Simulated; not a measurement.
Reactions of H9NSi2Sn (`N[SiH]([SiH3])[SnH3]`).

Gas-phase electronic energies from the program, PBE0-D4/def2-TZVP geometries. CBS: MP2 limit from def2 TZ/QZ plus the TZ coupled-cluster correction, frozen cores. This one scheme is used for every species. Functionals use def2-TZVPP. B3LYP here is the variant with VWN-RPA as its local correlation; programs differ in this. def2 core potentials past Kr. For Br, Se, Sn outer-core shells are correlated without core-valence functions, which leaves a few kJ/mol of doubt a bond. Scalar relativity is left out up to krypton. One conformer a species, not always the lowest.

```csv
reaction,B2PLYP (kJ/mol),B3LYP-D4 (kJ/mol)
`N[SiH]([SiH3])[SnH3]` + HBr → `N[SiH]([SiH3])Br` + `[SnH4]`,-89,-85
`N[SiH]([SiH3])[SnH3]` + CH₃OH → `CO[SiH](N)[SiH3]` + `[SnH4]`,-85,-83
`N[SiH]([SiH3])[SnH3]` + `[CH3][Al]([OH])[SiH3]` → `[CH3][Al]([SiH3])[O][SiH3]` + `N[SiH2][SnH3]`,-112,-105
`N[SiH]([SiH3])[SnH3]` + H₂Se → `N[SiH]([SiH3])[SeH]` + `[SnH4]`,-45,-42
`N[SiH]([SiH3])[SnH3]` + `B[SiH2]CS` → `B[SiH2]CS[SiH3]` + `N[SiH2][SnH3]`,-52,-50
`N[SiH]([SiH3])[SnH3]` + HCl → `N[SiH]([SiH3])Cl` + `[SnH4]`,-92,-87
`N[SiH]([SiH3])[SnH3]` + H–F → `[F][SnH3]` + `N[SiH2][SiH3]`,-37,-30
`N[SiH]([SiH3])[SnH3]` + H₂O → `[OH][SnH3]` + `N[SiH2][SiH3]`,5,14
`N[SiH]([SiH3])[SnH3]` + `OC(F)(F)F` → `FC(F)(F)[O][SnH3]` + `N[SiH2][SiH3]`,-19,-15
`N[SiH]([SiH3])[SnH3]` + `C[SeH]` → `C[Se][SnH3]` + `N[SiH2][SiH3]`,-49,-46
```

**Question.** Give the CCSD(T)/CBS values in the same order. (Best estimate.)

**Answer.** The program gave: -83, -76, -105, -41, -51, -82, -21, 17, -13, -48 kJ/mol.

Largest T1 diagnostic: 0.014, for `[F][SnH3]`.

Wall times of runs on species here (2 to 14 atoms): PBE0-D4/def2-TZVPP single point (24 runs), 0.15 to 7.5 s each on 2 to 4 threads, plus one NVIDIA H100 GPU for one of the runs; PBE0-D4/def2-TZVP vibrational analysis (22 runs), 0.8 s to 3.9 min each on 2 to 4 threads. They ran on various AMD EPYC, Arm Neoverse and Intel Xeon processors (where recorded). Some hosts and some GPUs were shared, so the times are rough. The program was a development build.
